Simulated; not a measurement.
Consider the substitution at a C–B bond: `C[SiH2]CB(F)F` + H–F → `C[SiH2]CF` + `FBF`.

Calculated with an electronic-structure code (gas phase, PBE0-D4/def2-TZVP geometries, no zero-point term in ΔE). CCSD(T)/CBS adds triple-zeta CCSD(T) − MP2 to the extrapolated MP2 energy (def2 sets, frozen cores). This one scheme is used for every species. DFT in def2-TZVPP. B3LYP here is the variant with VWN-RPA as its local correlation; programs differ in this. One conformer a species, not always the lowest.

`C[SiH2]CB(F)F`:

Cartesian coordinates in Å:
```
C -1.274 -0.138 1.303
Si 0.016 0.951 0.503
C 0.500 0.294 -1.203
B 1.106 -1.123 -1.128
F 2.409 -1.331 -1.014
F 0.347 -2.211 -1.128
H -1.554 0.251 2.284
H -0.902 -1.157 1.436
H -2.176 -0.188 0.688
H 1.235 1.017 1.356
H -0.506 2.335 0.336
H 1.212 1.005 -1.629
H -0.414 0.296 -1.804
```

H–F:

```xyz
2

F    -0.073    0.240    0.386
H     0.073   -0.240   -0.386
```

`C[SiH2]CF`:

Z-matrix (Å, degrees):
```
C
Si 1 1.866
H 1 1.092 2 111.1
H 1 1.093 2 111.0 3 -120.4
H 1 1.092 2 110.1 3 119.9
C 2 1.896 1 110.5 3 -177.3
H 2 1.488 1 110.8 3 -56.7
H 2 1.491 1 111.4 3 64.3
F 6 1.395 2 110.1 1 56.9
H 6 1.096 2 111.3 1 -62.7
H 6 1.095 2 111.7 1 177.0
```

`FBF`:

Cartesian coordinates in Å:
```
F -0.526 0.552 1.044
B -0.007 0.016 -0.036
F 0.743 -1.053 0.104
H -0.210 0.485 -1.112
```

```tsv
level	ΔE (kJ/mol)	difference from CCSD(T)/CBS
PBE-D4	128.9	-10.0
r2SCAN-D4	132.5	-6.4
PBE0-D4	135.9	-3.0
B3LYP-D4	122.6	-16.3
ωB97X-V	124.4	-14.5
ωB97M-V	130.5	-8.4
B2PLYP	124.2	-14.7
PBE	123.5	-15.4
r2SCAN	130.9	-8.0
PBE0	131.0	-7.9
B3LYP	114.0	-24.9
HF/def2-TZVPP	110.5	-28.4
MP2/def2-TZVPP	146.3	7.4
SCS-MP2/def2-TZVPP	132.5	-6.4
CCSD/def2-TZVPP	133.5	-5.4
CCSD(T)/def2-TZVPP	135.6	-3.3
HF/def2-QZVPP	110.2	-28.7
MP2/def2-QZVPP	148.2	9.3
SCS-MP2/def2-QZVPP	134.7	-4.2
HF/CBS(def2)	110.2	-28.7
MP2/CBS(def2)	149.7	10.8
CCSD/CBS(def2)	136.9	-2.0
CCSD(T)/CBS	138.9	0
```

Largest T1 diagnostic among the species: 0.013.

From PBE to PBE0 (25 % exact exchange), in def2-TZVPP and without D4, ΔE moves by +7.6 kJ/mol. The D4 term adds +8.6 kJ/mol with B3LYP and +4.9 kJ/mol with PBE0; it sums over pairs of atoms, weighted by their polarisabilities, and B3LYP, whose exchange is more repulsive, gets the larger term. In def2-TZVPP, CCSD(T) changes the Hartree–Fock value by +25.0 kJ/mol (the triples alone add +2.1 kJ/mol) and MP2 changes it by +35.8 kJ/mol.

CCSD(T)/CBS has its own doubt, a few kJ/mol and more with outer-core shells, so smaller differences from it don't rank the levels.

Wall-clock times of runs on species here (2 to 13 atoms): B3LYP-D4/def2-TZVPP single point (4 runs), 0.25 to 6.5 s each on 2 threads, plus one NVIDIA H100 GPU for one of the runs; r2SCAN-D4/def2-TZVPP single point (4 runs), 0.5 to 7 s each on 2 threads, plus one NVIDIA H100 GPU for one of the runs; CCSD(T)/def2-TZVPP single point (4 runs), 0.25 s to 8.8 min each on 2 threads, plus one NVIDIA H100 GPU for one of the runs; CCSD(T)/def2-QZVPP single point (2 runs), 0.75 to 46 s each on 2 threads. They ran on AMD EPYC 7R13 or Arm Neoverse V1 (where recorded). Some hosts and some GPUs were shared, so the times are rough. The program was a development build.
